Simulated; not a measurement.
This geometry of CH$_{5}$B$_{2}$Cl (9 atoms, charge 0, multiplicity 1) is a first-order saddle point.

Method: RKS B3LYP-D4/def2-SVP.

```xyz
9
Properties=species:S:1:pos:R:3
B -0.463 1.435 -0.622
B -0.329 -0.275 -0.353
C 0.593 -0.908 0.737
Cl -1.278 -1.350 -1.401
H -1.168 1.896 -1.487
H 0.151 2.224 0.060
H 0.519 -1.999 0.853
H 1.641 -0.651 0.482
H 0.423 -0.417 1.713
```

(1) Which two structures does it join? (They come from a converged band through this point; their orientation in space is the band's.)

(2) How far does it lie above each of them?

Results:

(1) No bond is made or broken. The dihedral H5–B1–B2–Cl4 goes from 88 to -88°. The two ends are copies of one structure, up to a mirror image or an exchange of like atoms.

First end point:

```xyz
9
Properties=species:S:1:pos:R:3
B -0.416 1.439 -0.653
B -0.083 -0.177 -0.395
C 0.360 -0.939 0.896
Cl -0.231 -1.088 -1.932
H -1.544 1.871 -0.589
H 0.444 2.225 -0.979
H 0.041 -1.993 0.910
H 1.469 -0.942 0.896
H 0.048 -0.443 1.829
```

Last end point:

```xyz
9
Properties=species:S:1:pos:R:3
B -0.399 1.442 -0.659
B -0.090 -0.177 -0.390
C 0.353 -0.940 0.899
Cl -0.266 -1.092 -1.922
H 0.473 2.210 -0.997
H -1.520 1.892 -0.594
H 0.040 -1.997 0.910
H 1.461 -0.937 0.902
H 0.037 -0.449 1.833
```

(2) 33.2 kJ/mol above the first and 33.2 kJ/mol above the second. This is the barrier of this one path; another mechanism may lie lower.

Run time: 5.9 min on 1 thread of Arm Neoverse V2, with other jobs on the host, peak memory 0.16 GiB.
